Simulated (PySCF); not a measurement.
Mc¹⁰⁵⁺ (moscovium, charge +105): Hartree-Fock from Schrödinger to Dirac-Coulomb-Breit

Occupied: 1s1/2, 2s1/2, 2p1/2, 2p3/2. Hartree-Fock calculated with PySCF 2.14 in an uncontracted even-tempered set (18 s from 41 bohr⁻², ratio 2.3; 16 p from 50 bohr⁻², ratio 2.3), Gaussian nucleus throughout. NR is non-relativistic, sf-X2C the spin-free one-electron X2C Hamiltonian, X2C adds the bare one-electron spin-orbit term, X2C-SNSO screens it by Boettger's factors, DC is four-component Dirac-Coulomb, and the Gaunt and Breit terms are added at first order (total energies over the DC spinors, levels after relaxing the spinors in that mean field). QED terms are absent. Levels marked empty are virtual spinors of this ion.

| Hamiltonian | E (hartree) |
| --- | --- |
| NR | -25453.4678 |
| sf-X2C | -31234.0296 |
| X2C | -31599.9105 |
| X2C-SNSO | -31583.3965 |
| DC | -31624.9110 |
| DC+Gaunt | -31557.6111 |
| DC+Breit | -31562.6974 |

```tsv
level (eV)	NR	sf-X2C	X2C	X2C-SNSO	DC	DC+Gaunt	DC+Breit
1s1/2	-172471.3	-220040.8	-219738.7	-219752.5	-220262.1	-219151.0	-219214.0
2s1/2	-40589.9	-55201.6	-55122.4	-55125.9	-55232.3	-55081.4	-55095.2
2p1/2	-39983.9	-44078.0	-54538.6	-54233.3	-54384.7	-54126.6	-54143.5
2p3/2	-39983.9	-44078.0	-41271.9	-41315.0	-41362.7	-41239.6	-41258.3
3s1/2 (empty)	-17354.2	-21983.2	-21968.1	-21968.8	-21994.5	-21953.3	-21958.8
3p1/2 (empty)	-17142.8	-18855.7	-21732.2	-21652.1	-21692.7	-21626.9	-21633.6
3p3/2 (empty)	-17142.8	-18855.7	-18038.9	-18051.6	-18062.4	-18029.8	-18036.5
```

Problem. How large are the two-electron picture-change error of X2C and the Breit correction in the total energy?

Solution. X2C-1e lies 25.0005 hartree above Dirac-Coulomb; Gaunt adds 67.3000 and the full Breit term 62.2136 hartree.

```
interval (eV)    X2C  X2C-SNSO     DC  DC+Gaunt  DC+Breit
2p3/2 − 2p1/2  13270     12920  13020     12890     12890
3p3/2 − 3p1/2   3693      3600   3630      3597      3597
```

Weight of the small component: 1s1/2 0.221, 2s1/2 0.0558, 2p1/2 0.0565, 2p3/2 0.0423, 3s1/2 0.0219, 3p1/2 0.0219, 3p3/2 0.0181.

The whole ladder took 140 s of wall time on 1 thread of Neoverse-V1 (shared host), launched as `OMP_NUM_THREADS=1 python relrun3.py TASK.json OUT` (a driver that calls PySCF for each Hamiltonian).

Dirac-Coulomb iterations, started from the X2C spinors:

```
with_ssss True, with_gaunt False, with_breit False
light speed = 137.03599967994
init E= -31049.7860571497
cycle= 1 E= -31624.8819167813  delta_E= -575  |g|= 16.6  |ddm|= 0.216
cycle= 2 E= -31624.9110039984  delta_E= -0.0291  |g|= 0.216  |ddm|= 0.00602
cycle= 3 E= -31624.911017072  delta_E= -1.31e-05  |g|= 0.00342  |ddm|= 0.000189
cycle= 4 E= -31624.9110170761  delta_E= -4.16e-09  |g|= 3e-05  |ddm|= 2.64e-06
```
